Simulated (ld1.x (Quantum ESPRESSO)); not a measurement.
PBE PAW dataset for niobium, scalar-relativistic all-electron reference.

ld1.x (Quantum ESPRESSO) 7.5 was run on this input:

```
&input
   title='Nb', zed=41., rel=1, dft='PBE', iswitch=3,
   config='[Kr] 4d4 5s1 5p0',
   nld=3, rlderiv=4.90, eminld=-2.0, emaxld=5.0, deld=0.02
 /
 &inputp
   pseudotype=3, lpaw=.true., tm=.true., lloc=-1, rcloc=3.05,
   nlcc=.false.,
   which_augfun='PSQ', rmatch_augfun_nc=.true.,
   file_pseudopw='Nb.UPF', file_wfcaegen='ae.wfc', file_wfcncgen='nc.wfc', file_beta='beta', file_chi='chi', file_wfcusgen='us.wfc'
 /
6
5S  1  0   1.00   0.00  2.70  3.55  0.0
5S  1  0   0.00   0.75  2.70  3.55  0.0
5P  2  1   0.00   0.00  3.85  4.50  0.0
5P  2  1   0.00   1.20  3.85  4.50  0.0
4D  3  2   4.00   0.00  2.45  2.80  0.0
4D  3  2   0.00   0.60  2.45  2.80  0.0
 &test
   configts(1)='4d4 5s1 5p0'
 /
```

Command:

```bash
ld1.x < Nb.in > Nb.out
```

Resulting log (shortened: banner, matrices, multipoles, cross overlaps and the repeated all-electron block are left out):

```
Program LD1 v.7.5
     --------------------------- All-electron run ----------------------------

     Nb
     scalar relativistic calculation

     atomic number is 41.00
     dft =PBE   lsd =0 sic =0 latt =0  beta=0.20 tr2=1.0E-14
     Exchange-correlation= PBE
                           (   1   4   3   4   0   0   0)
     mesh =1227 r(mesh) = 100.62774 a.u. xmin = -7.00 dx = 0.01250
     1 Ry =  13.60569312 eV, c = 137.03599908

     n l     nl                  e(Ry)          e(Ha)          e(eV)
     1 0     1S 1( 2.00)     -1382.4059      -691.2029    -18808.5898
     2 0     2S 1( 2.00)      -193.3636       -96.6818     -2630.8458
     2 1     2P 1( 6.00)      -172.6539       -86.3269     -2349.0758
     3 0     3S 1( 2.00)       -32.2625       -16.1312      -438.9531
     3 1     3P 1( 6.00)       -25.4924       -12.7462      -346.8419
     4 0     4S 1( 2.00)        -4.2918        -2.1459       -58.3934
     4 1     4P 1( 6.00)        -2.5372        -1.2686       -34.5207
     3 2     3D 1(10.00)       -14.4271        -7.2136      -196.2913
     4 2     4D 1( 4.00)        -0.2234        -0.1117        -3.0401
     5 0     5S 1( 1.00)        -0.2927        -0.1463        -3.9817
     5 1     5P 1( 0.00)        -0.0816        -0.0408        -1.1108

     final scf error:  2.7E-15 reached in  33 iterations

     Etot =   -7639.229153 Ry,   -3819.614576 Ha, -103937.007546 eV

     Ekin =    7865.606760 Ry,    3932.803380 Ha,  107017.031802 eV
     Encl =  -18404.451792 Ry,   -9202.225896 Ha, -250405.323176 eV
     Eh   =    3136.952470 Ry,    1568.476235 Ha,   42680.412646 eV
     Exc  =    -237.336591 Ry,    -118.668295 Ha,   -3229.128818 eV

     normalization and overlap integrals

     s(1S/1S) =  1.000000  <r> =   0.0361  <r2> =    0.0018  r(max) =   0.0235
     s(2S/2S) =  1.000000  <r> =   0.1580  <r2> =    0.0294  r(max) =   0.1335
     s(2P/2P) =  1.000000  <r> =   0.1377  <r2> =    0.0232  r(max) =   0.1066
     s(3S/3S) =  1.000000  <r> =   0.4432  <r2> =    0.2251  r(max) =   0.3961
     s(3P/3P) =  1.000000  <r> =   0.4458  <r2> =    0.2314  r(max) =   0.3912
     s(4S/4S) =  1.000000  <r> =   1.1592  <r2> =    1.5246  r(max) =   1.0371
     s(4P/4P) =  1.000000  <r> =   1.3033  <r2> =    1.9519  r(max) =   1.1179
     s(3D/3D) =  1.000000  <r> =   0.4330  <r2> =    0.2261  r(max) =   0.3325
     s(4D/4D) =  1.000000  <r> =   2.2153  <r2> =    6.2771  r(max) =   1.4902
     s(5S/5S) =  1.000000  <r> =   3.7295  <r2> =   16.0135  r(max) =   3.0769
     s(5P/5P) =  1.000000  <r> =   5.4740  <r2> =   35.3447  r(max) =   4.2585

     ------------------------ End of All-electron run ------------------------

     --------------------- Generating PAW atomic setup --------------------

      Generating local potential from pseudized AE potential:
      Matching radius rcloc =   3.0500

      Local pseudo, rcloc= 3.039 Estimated cut-off energy=     2.64 Ry

      Computing core charge for PAW:

       r > 1.65 : true rho core
       r < 1.65 : rho core = a sin(br)/r    a=   4.62  b=   1.59

      Integrated core pseudo-charge :   6.57
      Wfc-us  5S rcutus= 3.530  Estimated cut-off energy=     3.72 Ry
      Wfc-us  5S rcutus= 3.530  Estimated cut-off energy=     6.57 Ry
      Wfc-us  5P rcutus= 4.533  Estimated cut-off energy=     3.68 Ry
      Wfc-us  5P rcutus= 4.533  Estimated cut-off energy=     7.79 Ry
      Wfc-us  4D rcutus= 2.819  Estimated cut-off energy=    14.61 Ry
      Wfc-us  4D rcutus= 2.819  Estimated cut-off energy=    25.41 Ry

     Required augmentation: PSQ   radius:    4.500000
      Problem with multipole  6  2:  6  2 l3=  4      0.0000420

     Q pseudized with Bessel functions
     Expected ecutrho=     111.3879 due to l1=  2   l2=  2

     Estimated PAW energy = -242.541426 Ryd

     ------------------- End of pseudopotential generation -------------------

     Computing logarithmic derivative in   4.91699
     Computing logarithmic derivative in   4.91699
     Computing the partial wave expansion
     R is outside the sphere for l=    0 j= 0.00
     R is outside the sphere for l=    0 j= 0.00
     R is outside the sphere for l=    1 j= 0.00
     R is outside the sphere for l=    1 j= 0.00
     R is outside the sphere for l=    2 j= 0.00
     R is outside the sphere for l=    2 j= 0.00

     ---------------------- Testing the pseudopotential ----------------------

     Nb
     scalar relativistic calculation

     atomic number is 41.00   valence charge is  5.00
     dft = SLA  PW   PBX  PBC   lsd =0 sic =0 latt =0  beta=0.20 tr2=1.0E-14
     mesh =1227 r(mesh) = 100.62774 xmin = -7.00 dx = 0.01250

     n l     nl             e AE (Ry)        e PS (Ry)    De AE-PS (Ry)
     3 2     4D   1( 4.00)       -0.22345       -0.22345        0.00000
     1 0     5S   1( 1.00)       -0.29265       -0.29265        0.00000
     2 1     5P   1( 0.00)       -0.08164       -0.08164        0.00000

     eps = 5.8E-15  iter =  3

     Etot =   -7639.229153 Ry,   -3819.614576 Ha, -103937.007546 eV
     Etotps =  -242.541429 Ry,    -121.270714 Ha,   -3299.944251 eV

     Ekin =      27.940541 Ry,      13.970271 Ha,     380.150430 eV
     Encl =     -42.378468 Ry,     -21.189234 Ha,    -576.588434 eV
     Ehrt =       9.233083 Ry,       4.616542 Ha,     125.622496 eV
     Ecxc =    -237.336585 Ry,    -118.668293 Ha,   -3229.128744 eV

     ---------------------- End of pseudopotential test ----------------------
```

Generation and configuration tests took about 2.2 s on one core of a shared server CPU.
